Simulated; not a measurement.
Results of a calculation; reference values are marked as such.
All-electron atom: Hs- in [Rn] 5f14 6d7 7s2. Level of theory: scalar-relativistic Kohn-Sham, PBE, spin-polarised, spherical densities, point nucleus; open shells are filled with parallel spins first (spin-orbit coupling, left out, can overturn this in heavy ions); hard spherical wall at 2 bohr (a radial shooting solver on a logarithmic mesh with Libxc functionals).

Unscreened Slater integrals over Kohn-Sham orbitals (hartree). They are taken over the spin-up orbitals. Empty in this configuration: 6f.

\begin{tabular}{lr}
integral & value \\ \hline
F0(7s,7s) & 0.71085 \\
F0(7s,6d) & 0.70913 \\
G2(7s,6d) & 0.18643 \\
F0(7s,5f) & 0.83176 \\
G3(7s,5f) & 0.10894 \\
F0(7s,6f) & 0.71806 \\
G3(7s,6f) & 0.22389 \\
F0(6d,6d) & 0.71944 \\
F2(6d,6d) & 0.41832 \\
F4(6d,6d) & 0.30385 \\
F0(6d,5f) & 0.81928 \\
F2(6d,5f) & 0.33669 \\
F4(6d,5f) & 0.19564 \\
G1(6d,5f) & 0.14587 \\
G3(6d,5f) & 0.13731 \\
G5(6d,5f) & 0.11332 \\
F0(6d,6f) & 0.71981 \\
F2(6d,6f) & 0.38080 \\
F4(6d,6f) & 0.26861 \\
G1(6d,6f) & 0.42279 \\
G3(6d,6f) & 0.28574 \\
G5(6d,6f) & 0.22108 \\
F0(5f,5f) & 1.0982 \\
F2(5f,5f) & 0.55805 \\
F4(5f,5f) & 0.36919 \\
F6(5f,5f) & 0.27292 \\
F0(5f,6f) & 0.84672 \\
F2(5f,6f) & 0.34005 \\
F4(5f,6f) & 0.19776 \\
F6(5f,6f) & 0.13686 \\
G0(5f,6f) & 0.10634 \\
G2(5f,6f) & 0.14537 \\
G4(5f,6f) & 0.12599 \\
G6(5f,6f) & 0.10460 \\
F0(6f,6f) & 0.73103 \\
F2(6f,6f) & 0.37098 \\
F4(6f,6f) & 0.26439 \\
F6(6f,6f) & 0.20904 \\
\end{tabular}

Derived for the open shells (J is the average intra-shell exchange parameter used in DFT+U). 6d: Racah B = F2/49 - 5 F4/441 = 0.005092 hartree, C = 35 F4/441 = 0.02411 hartree, C/B = 4.74, F4/F2 = 0.726, J = (F2 + F4)/14 = 0.05158 hartree.

Cost: the run behind this took 0.62 s (wall time) on one thread (processor not recorded).
